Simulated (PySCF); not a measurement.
**Input and output**

[No(PH3)]2+ (singlet). PySCF 2.14.0, RKS CAM-B3LYP, No Stuttgart RSC 1997 with ECP60, P def2-SVP, H def2-SVP; non-relativistic Hamiltonian with scalar-relativistic core potentials where named; density fitting; no spin-orbit coupling. Purpose: level CAM-B3LYP.

```python
mol = gto.M(atom='''
No    -0.00000    -0.00000    -0.20342
P      0.00000     0.00000     2.72474
H      1.28186    -0.00000     3.33054
H     -0.64093     1.11013     3.33054
H     -0.64094    -1.11012     3.33054''',
    basis={'No': 'Stuttgart RSC 1997', 'P': 'def2-SVP', 'H': 'def2-SVP'},
    ecp={'No': 'Stuttgart RSC 1997'},
    charge=2, spin=0)
mf = dft.RKS(mol, xc='CAMB3LYP')
mf.grids.atom_grid = (75, 302)  # f atoms: unpruned, at least (60, 302)
mf = mf.density_fit()  # fitting sets: No AutoAux, P def2-universal-JKFIT, H def2-universal-JKFIT
mf.conv_tol = 1e-08; mf.max_cycle = 55
mf.kernel(dm0)  # dm0: converged density of the relaxed state
mf.nuc_grad_method().kernel()
```

Run from Python with OMP_NUM_THREADS=2; the lines above give its settings. Where DIIS fails, smearing, a level shift and second-order steps follow.
It took 7.7 s on 2 threads of Intel(R) Xeon(R) 6975P-C (Granite Rapids), with other jobs on the host, from an already converged density.

(1) Where do the frontier levels lie, over both spins?

(2) What does the SCF print?

(3) What are the Mulliken charges and spins?

(4) What forces act on the atoms (eV/Å)?

The geometry was relaxed with PBE0 (No Stuttgart RSC 1997 with ECP60, P def2-SVP, H def2-SVP).

Answers

(1) HOMO -19.59 eV, LUMO -11.95 eV. 

(2) 
```
init E= -1290.84080106703
cycle= 1 E= -1290.84187662095  delta_E= -0.00108  |g|= 0.111  |ddm|= 0.218
cycle= 2 E= -1290.84014875343  delta_E= 0.00173  |g|= 0.241  |ddm|= 0.44
cycle= 3 E= -1290.84220784332  delta_E= -0.00206  |g|= 0.044  |ddm|= 0.255
cycle= 4 E= -1290.8423032444  delta_E= -9.54e-05  |g|= 0.000695  |ddm|= 0.0191
cycle= 5 E= -1290.842303554  delta_E= -3.1e-07  |g|= 0.000347  |ddm|= 0.00228
cycle= 6 E= -1290.84230359413  delta_E= -4.01e-08  |g|= 8.2e-05  |ddm|= 0.000686
cycle= 7 E= -1290.84230360334  delta_E= -9.21e-09  |g|= 4.73e-05  |ddm|= 0.000365
Extra cycle  E= -1290.84230360426  delta_E= -9.19e-10  |g|= 0.000111  |ddm|= 0.000139
converged SCF energy = -1290.84230360426
```

(3) 
```json
{"atom": "No1", "charge (e)": "1.641", "spin (e)": "0.000"}
{"atom": "P2", "charge (e)": "-0.074", "spin (e)": "0.000"}
{"atom": "H3", "charge (e)": "0.144", "spin (e)": "0.000"}
{"atom": "H4", "charge (e)": "0.144", "spin (e)": "0.000"}
{"atom": "H5", "charge (e)": "0.144", "spin (e)": "0.000"}
```

(4) 
```
No   0.00  0.00  0.01
P    0.00  0.00  0.13
H   -0.08  0.00 -0.05
H    0.04 -0.07 -0.05
H    0.04  0.07 -0.05
```
Forces carry noise of the integration grid, about 0.01 to 0.03 eV/Å.
